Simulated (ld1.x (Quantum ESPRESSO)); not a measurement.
**What one change does to a pseudopotential (Pa (Z = 91), RRKJ)**

```json
{
 "Element": "Pa",
 "Generator": "ld1.x (Quantum ESPRESSO) 7.5",
 "Type": "norm-conserving RRKJ (Kleinman–Bylander form)",
 "Functional": "PBE",
 "Relativity": "scalar-relativistic",
 "Frozen core": "[Xe] 4f14 5d10 6s2",
 "Valence charge": "11",
 "Reference configuration": "5f3 6p6 6d0 7s2 7p0",
 "Partial waves": "6p (bound): rc 3.20 bohr; 6d (bound, empty): rc 3.20 bohr; 5f (bound): rc 1.30 bohr; 7s (bound): rc 3.20 bohr",
 "Local potential": "the s channel",
 "Core correction": "a·sin(br)/r model core inside 1.25 bohr",
 "rho0": "0.01"
}
```

Change: wave 7s (bound): rc 3.20 bohr becomes 7s (bound): rc 3.00 bohr.

Cutoffs: the cutoffs (Ry, on a coarse ladder) from which the occupation-weighted sum of valence levels, in a spherical-Bessel basis at the reference potential, stays within 10 and 1 mRy of its value at 400 Ry; they do not see the model core or the augmentation charge, which bear on the density cutoff. Errors are all-electron minus pseudo energies relative to the spin-unpolarised reference configuration.

How do hardness, ghosts and transferability respond?

The potential gets neither clearly harder nor softer (90 Ry and 100 Ry → 90 Ry and 100 Ry); of the 7 tests that both files solve, the error grows in 1 and shrinks in 4 by more than 15 % and 0.3 meV (median size 133.1 → 108.8 meV); neither file shows a bound ghost.

| quantity | base | changed |
| --- | --- | --- |
| cutoff, loose | 90 Ry | 90 Ry |
| cutoff, tight | 100 Ry | 100 Ry |
| bound ghosts | none | none |
| error for 5f2 6p6 6d1 7s2 7p0, meV [ΔE -0.80 eV] | -133 | -109 |
| error for 5f2 6p6 6d1 7s1 7p0, meV [ΔE 5.79 eV] | -91 | -76 |
| error for 5f2 6p6 6d1 7s0 7p0, meV [ΔE 17.62 eV] | -76 | -96 |
| error for 5f2 6p6 6d1 7s0 7p2, meV [ΔE 5.56 eV] | -685 | -634 |
| error for 5f2 6p6 6d1 7s1 7p1, meV [ΔE 2.29 eV] | -354 | -316 |
| error for 5f2 6p5 6d1 7s2 7p0, meV [ΔE 25.87 eV] | -634 | -422 |
| error for 5f3 6p6 6d1 7s0 7p0, meV [ΔE 7.88 eV] | -39 | -31 |
| s: phases at 3.52 bohr within 0.05 rad from the reference energy up to (Ry; the scan ends near 5) | 1.0 | 0.4 |
| p: phases at 3.52 bohr within 0.05 rad from the reference energy up to (Ry; the scan ends near 5) | -0.3 | -0.3 |
| d: phases at 3.52 bohr within 0.05 rad from the reference energy up to (Ry; the scan ends near 5) | 1.3 | 1.4 |
| f: phases at 3.52 bohr within 0.05 rad from the reference energy up to (Ry; the scan ends near 5) | 0.3 | 0.4 |

Two timed runs behind this needed 2.8 s of wall time each, on one thread (processor not recorded).
